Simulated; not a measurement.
U2+, configuration [Rn] 5f4 (the NIST ground configuration).

All-electron calculation, scalar-relativistic Kohn-Sham, PBE, spin-polarised, spherical densities, finite nucleus; open shells are filled with parallel spins first (spin-orbit coupling, left out, can overturn this in heavy ions); Fermi nuclear charge, rms radius 5.8571 fm. Program: a radial shooting solver on a logarithmic mesh with Libxc functionals.

Energy parts (hartree):
part                       energy
total                 -27960.8272
kinetic                32835.9455
electron-nucleus      -70706.6615
Hartree                10381.5293
exchange-correlation    -471.6405

Orbitals (lengths in bohr, moments of r in powers of bohr; <r^-3> diverges for s and p1/2):
| orbital | occ. | eigenvalue (hartree) | <r^-3> | <r> |
|---|---|---|---|---|
| 1s up | 1 | -4260.293 | - | 0.01366 |
| 1s down | 1 | -4260.293 | - | 0.01366 |
| 2s up | 1 | -796.9347 | - | 0.05733 |
| 2s down | 1 | -796.9346 | - | 0.05733 |
| 2p up | 3 | -662.6701 | 47490 | 0.05340 |
| 2p down | 3 | -662.6700 | 47490 | 0.05340 |
| 3s up | 1 | -201.4593 | - | 0.1479 |
| 3s down | 1 | -201.4479 | - | 0.1479 |
| 3p up | 3 | -164.1606 | 11520 | 0.1521 |
| 3p down | 3 | -164.1487 | 11520 | 0.1521 |
| 3d up | 5 | -131.6709 | 1281 | 0.1383 |
| 3d down | 5 | -131.6617 | 1281 | 0.1383 |
| 4s up | 1 | -51.56552 | - | 0.3203 |
| 4s down | 1 | -51.55797 | - | 0.3203 |
| 4p up | 3 | -39.37252 | 3027 | 0.3449 |
| 4p down | 3 | -39.36632 | 3026 | 0.3449 |
| 4d up | 5 | -27.05975 | 306.7 | 0.3580 |
| 4d down | 5 | -27.05303 | 306.6 | 0.3580 |
| 4f up | 7 | -14.00962 | 68.44 | 0.3546 |
| 4f down | 7 | -13.99868 | 68.43 | 0.3546 |
| 5s up | 1 | -11.70798 | - | 0.6682 |
| 5s down | 1 | -11.66950 | - | 0.6671 |
| 5p up | 3 | -7.95059 | 710.4 | 0.7528 |
| 5p down | 3 | -7.89787 | 715.3 | 0.7511 |
| 5d up | 5 | -3.98883 | 58.14 | 0.8873 |
| 5d down | 5 | -3.91977 | 58.74 | 0.8845 |
| 5f up | 4 | -0.51913 | 5.089 | 1.523 |
| 5f down | 0 | -0.44488 | 4.927 | 1.578 |
| 6s up | 1 | -2.16220 | - | 1.483 |
| 6s down | 1 | -2.08177 | - | 1.491 |
| 6p up | 3 | -1.27701 | 111.3 | 1.830 |
| 6p down | 3 | -1.21140 | 107.4 | 1.851 |

The highest occupied level is 5f up at -14.126 eV. The density falls to 0.001 e/bohr^3 at r = 3.83 bohr. The spin density at the nucleus is -13.77 e/bohr^3 (1s 0.04, 2s -0.80, 3s -7.14, 4s 7.03, 5s -32.89, 6s 20.00). The electron density at the nucleus is 6.766e+06 e/bohr^3 (large components only). Spin moment in Bohr magnetons: 4. Summed over all electrons, <r^2> = 58.14 bohr^2, which gives a Langevin (diamagnetic) susceptibility term of -46 x 10^-6 cm^3/mol.

Run time: the calculation behind this took 0.42 s of wall time on one thread (processor not recorded).
